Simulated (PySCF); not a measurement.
## TDDFT excited states: C2H6CuIS

Compound: Cu(SMe2)I, C₂H₆CuIS (singlet state).
Cartesian coordinates in Å at the PBE0-D3(BJ)/def2-SVP level; atoms count from 1:
```xyz
11
C2H6CuIS angstrom
Cu    -0.8610    0.5579   -1.8648
S     -0.7371    0.4768    0.3426
C      0.9477    1.0450    0.6775
C     -0.5716   -1.2928    0.6770
H      1.6754    0.5127    0.0503
H      1.1782    0.9045    1.7430
H      0.9762    2.1162    0.4382
H      0.2079   -1.7430    0.0481
H     -0.3469   -1.4470    1.7418
H     -1.5397   -1.7533    0.4401
I     -0.8311    0.5376   -4.2628
```

Level of theory: TDDFT wB97X-D/def2-SVPD, vertical, gas phase, core orbitals frozen in the response, def2 core potentials past Kr in PySCF 2.14.0, density-fitted response routines. Spin–orbit coupling is left out.

```
state  E (eV)  λ (nm)  ν̃ (cm⁻¹)       f  |μ| (D)  symmetry     main configurations (H = HOMO, L = LUMO)
   S1    4.92   251.8      39720   0.040     1.47        A′                       H→L (67%), H→L+3 (16%)
   S2    4.96   249.9      40020   0.037     1.41        A″                   H-1→L (66%), H-1→L+3 (16%)
   S3    5.04   246.1      40630  0.0005     0.17         –                                  H→L+1 (76%)
   S4    5.20   238.5      41930   0.022     1.06        A′                   H-1→L+1 (66%), H→L+2 (12%)
   S5    5.44   227.7      43910  0.0000     0.02         –                                H-1→L+2 (76%)
   S6    5.47   226.7      44110   0.035     1.29        A″                 H-2→L+1 (52%), H-3→L+1 (31%)
   S7    5.52   224.6      44530   0.029     1.18        A′                     H→L+2 (41%), H-2→L (26%)
   S8    5.87   211.1      47360   0.036     1.28        A′                 H-4→L+1 (48%), H-2→L+2 (20%)
   S9    5.92   209.5      47740   0.116     2.27        A′        H-2→L (22%), H-3→L (21%), H→L+2 (14%)
  S10    5.94   208.6      47950  0.0003     0.11         –                  H-5→L+1 (69%), H-3→L+1 (9%)
  S11    5.99   206.9      48320  0.0005     0.14         –     H-5→L (60%), H-5→L+2 (10%), H-5→L+4 (8%)
  S12    5.99   206.8      48350  0.0016     0.26         –      H-4→L (57%), H-5→L+1 (9%), H-4→L+3 (8%)
  S13    6.06   204.6      48870   0.012     0.71        A″  H-3→L+1 (38%), H-2→L+1 (22%), H-6→L+1 (10%)
  S14    6.07   204.3      48950   0.040     1.33        A′  H-2→L+2 (35%), H-4→L+1 (26%), H-3→L+2 (11%)
  S15    6.23   198.9      50280   0.122     2.27        A′         H-6→L (36%), H-3→L (16%), H→L+3 (8%)
```

Triplets (Tamm–Dancoff): T1 4.74 eV, H→L (62%), H→L+3 (16%); T2 4.79 eV, H-1→L (63%), H-1→L+3 (17%); T3 4.97 eV, H→L+1 (69%), H-3→L+1 (12%); T4 4.99 eV, H-1→L+1 (73%), H-1→L+5 (10%).

The lowest singlet comes at 252 nm (475 kJ/mol) in the ultraviolet; it is of moderate strength; its leading configuration is HOMO→LUMO (67%). The strongest level in the table is S15 at 6.23 eV (199 nm, f = 0.122). It is the last of those listed, so stronger ones may follow. S11/S12 and S13/S14 lie within about 0.01 eV of each other in each set. For S1 the Löwdin share of copper is 12% in HOMO and 41% in LUMO. Of the 15 states listed, 10 reach f = 0.01 and 3 stay under 0.0005. Weighted by f, the mean energy of these states is 5.77 eV. No computed singlet lies in the visible range (380 to 750 nm); the lowest, at 252 nm, stands 1.66 eV above its violet end (3.26 eV). All these states lie below the vertical ionisation energy of 8.23 eV (ΔSCF). Symmetry labels in Cs follow from the direction of the transition dipole and are given only for states with f of 0.002 or more. Only the lowest 15 singlets were computed, as vertical energies without vibronic structure.

Time and hardware: the TDDFT wB97X-D/def2-SVPD run behind this (11 atoms in its input) needed 5.8 min of wall time on one thread of Intel Xeon at 2.5 GHz, with a peak memory of 1 GiB. The host was shared with other jobs, which can slow a run.
